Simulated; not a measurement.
C10H15Cl3Hf⁺, that is HfCp*Cl3 with one electron fewer. Charge 1, multiplicity 2. Geometry PBE-D4/def2-SVP, that of the neutral singlet; atoms count from 1.

```xyz
29

Hf    0.445    1.158    1.388
C    -0.238   -2.349    1.421
C    -0.135   -1.131    0.552
C    -1.220   -0.260    0.188
C    -2.630   -0.353    0.694
C    -0.728    0.686   -0.778
C    -1.553    1.696   -1.519
C     0.666    0.412   -0.996
C     1.555    1.107   -1.984
C     1.033   -0.708   -0.172
C     2.381   -1.367   -0.131
H    -0.508   -3.234    0.805
H    -1.012   -2.235    2.203
H     0.716   -2.577    1.933
H    -3.134    0.633    0.683
H    -2.669   -0.738    1.733
H    -3.232   -1.043    0.064
H    -0.952    2.571   -1.834
H    -1.982    1.240   -2.438
H    -2.392    2.076   -0.906
H     1.246    2.158   -2.152
H     1.517    0.592   -2.969
H     2.611    1.120   -1.651
H     3.199   -0.640   -0.299
H     2.459   -2.149   -0.918
H     2.568   -1.862    0.842
Cl   -0.993    3.051    1.512
Cl    2.664    2.000    1.193
Cl    0.318    0.144    3.536
```

In the def2 sets Hf takes a core potential; there is no spin–orbit coupling.

(1) Estimate the Mulliken populations from the PBE0/def2-SVP orbitals of the program.

(2) Where does the spin sit?

(3) And the Mayer bond orders between bonded heavy atoms (over 0.3)?

Answers

(1) 
```json
{"atom": "Hf1", "charge (e)": "0.95", "spin (α − β)": "0.05", "d electrons": "2.16"}
{"atom": "C2", "charge (e)": "0.06", "spin (α − β)": "-0.02", "d electrons": "–"}
{"atom": "C3", "charge (e)": "-0.21", "spin (α − β)": "0.45", "d electrons": "–"}
{"atom": "C4", "charge (e)": "-0.27", "spin (α − β)": "-0.16", "d electrons": "–"}
{"atom": "C5", "charge (e)": "0.05", "spin (α − β)": "0.01", "d electrons": "–"}
{"atom": "C6", "charge (e)": "-0.22", "spin (α − β)": "0.35", "d electrons": "–"}
{"atom": "C7", "charge (e)": "0.06", "spin (α − β)": "-0.02", "d electrons": "–"}
{"atom": "C8", "charge (e)": "-0.24", "spin (α − β)": "0.16", "d electrons": "–"}
{"atom": "C9", "charge (e)": "0.05", "spin (α − β)": "-0.01", "d electrons": "–"}
{"atom": "C10", "charge (e)": "-0.26", "spin (α − β)": "-0.03", "d electrons": "–"}
{"atom": "C11", "charge (e)": "0.05", "spin (α − β)": "0.00", "d electrons": "–"}
{"atom": "H12", "charge (e)": "0.12", "spin (α − β)": "0.03", "d electrons": "–"}
{"atom": "H13", "charge (e)": "0.10", "spin (α − β)": "0.01", "d electrons": "–"}
{"atom": "H14", "charge (e)": "0.10", "spin (α − β)": "0.01", "d electrons": "–"}
{"atom": "H15", "charge (e)": "0.09", "spin (α − β)": "0.00", "d electrons": "–"}
{"atom": "H16", "charge (e)": "0.09", "spin (α − β)": "0.00", "d electrons": "–"}
{"atom": "H17", "charge (e)": "0.11", "spin (α − β)": "0.00", "d electrons": "–"}
{"atom": "H18", "charge (e)": "0.10", "spin (α − β)": "0.01", "d electrons": "–"}
{"atom": "H19", "charge (e)": "0.12", "spin (α − β)": "0.03", "d electrons": "–"}
{"atom": "H20", "charge (e)": "0.10", "spin (α − β)": "0.01", "d electrons": "–"}
{"atom": "H21", "charge (e)": "0.09", "spin (α − β)": "0.00", "d electrons": "–"}
{"atom": "H22", "charge (e)": "0.12", "spin (α − β)": "0.02", "d electrons": "–"}
{"atom": "H23", "charge (e)": "0.10", "spin (α − β)": "0.01", "d electrons": "–"}
{"atom": "H24", "charge (e)": "0.10", "spin (α − β)": "0.00", "d electrons": "–"}
{"atom": "H25", "charge (e)": "0.11", "spin (α − β)": "0.01", "d electrons": "–"}
{"atom": "H26", "charge (e)": "0.09", "spin (α − β)": "0.00", "d electrons": "–"}
{"atom": "Cl27", "charge (e)": "-0.19", "spin (α − β)": "0.03", "d electrons": "–"}
{"atom": "Cl28", "charge (e)": "-0.20", "spin (α − β)": "0.00", "d electrons": "–"}
{"atom": "Cl29", "charge (e)": "-0.17", "spin (α − β)": "0.06", "d electrons": "–"}
```
Mulliken values and Mayer orders depend strongly on the basis.

(2) Summed by element: Hf 0.05, C 0.72, H 0.13, Cl 0.10, of 1 unpaired in all. Largest on single atoms: C3 0.45, C6 0.35, C8 0.16.

(3) Hf1–Cl27 1.24 (2.38 Å); Hf1–Cl28 1.23 (2.38 Å); Hf1–Cl29 1.25 (2.38 Å); C2–C3 1.15 (1.50 Å); C3–C4 1.14 (1.44 Å); C3–C10 1.07 (1.44 Å); C4–C5 1.11 (1.50 Å); C4–C6 1.24 (1.44 Å); C6–C7 1.14 (1.50 Å); C6–C8 1.04 (1.44 Å); C8–C9 1.13 (1.50 Å); C8–C10 1.32 (1.44 Å); C10–C11 1.12 (1.50 Å).
